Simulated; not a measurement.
# Energy profile

The step: C₂H₇BClN ([CH3][NH][B]([CH3])[Cl]) → C₂H₆BN ([CH3][B][N][CH3]) + HCl; bonds formed: Cl2–H5; bonds broken: B1–Cl2, N3–H5 (atoms numbered as in the saddle structure below).

| atom | x (Å) | y (Å) | z (Å) |
| --- | --- | --- | --- |
| B1 | -0.3653 | 0.0746 | -0.4359 |
| Cl2 | 1.8886 | -0.4775 | -1.8673 |
| N3 | 0.4997 | -0.1041 | 0.5039 |
| C4 | 0.7531 | -0.1310 | 1.9120 |
| H5 | 1.3811 | -0.3266 | -0.3503 |
| C6 | -1.4581 | 0.3037 | -1.4631 |
| H7 | 1.5185 | 0.6042 | 2.1693 |
| H8 | -0.1502 | 0.0918 | 2.4819 |
| H9 | 1.1187 | -1.1164 | 2.2082 |
| H10 | -2.4055 | 0.5314 | -0.9645 |
| H11 | -1.5883 | -0.5878 | -2.0792 |
| H12 | -1.1925 | 1.1377 | -2.1152 |

Electronic energies by CCSD(T) at an estimated basis limit (MP2 extrapolated from triple and quadruple zeta, plus CCSD(T) − MP2 in triple zeta), on PBE0-D4/def2-TZVP structures; C2H7BClN, closed shell; no counterpoise correction. Computed with an electronic-structure code (basis: def2-TZVPP and def2-QZVPP); correlated methods freeze the cores. Extrapolation: Hartree–Fock as exp(−7.88 √X), correlation as X^−2.97.

(1) Give the profile in kcal/mol, counted from the start structure. (To be estimated.)

The T1 diagnostic stays at or below 0.014. The end structure is not quite a true minimum (one mode of 33i cm⁻¹).

Results:

(1) By the calculation:
```json
{"point": "start structure", "kcal/mol": "0.00"}
{"point": "saddle", "kcal/mol": "62.00"}
{"point": "end structure", "kcal/mol": "46.15"}
{"point": "separated: C2H6BN (linked as [CH3][B][N][CH3]; B1, N3, C4, C6, H7, H8, H9, H10, H11, H12; singlet) + HCl (Cl2, H5; singlet)", "kcal/mol": "50.95"}
```

For scale, one of the runs: CCSD(T)/def2-TZVPP, 264 basis functions, launched by `dft run in.yaml --threads 8 --pin off --events-out ev --progress --plain --max-ram 19148MiB`. The run took 2 min on 8 CPU threads of an AMD EPYC 7R43 (shared host), with 6.6 GiB of host memory at its peak.
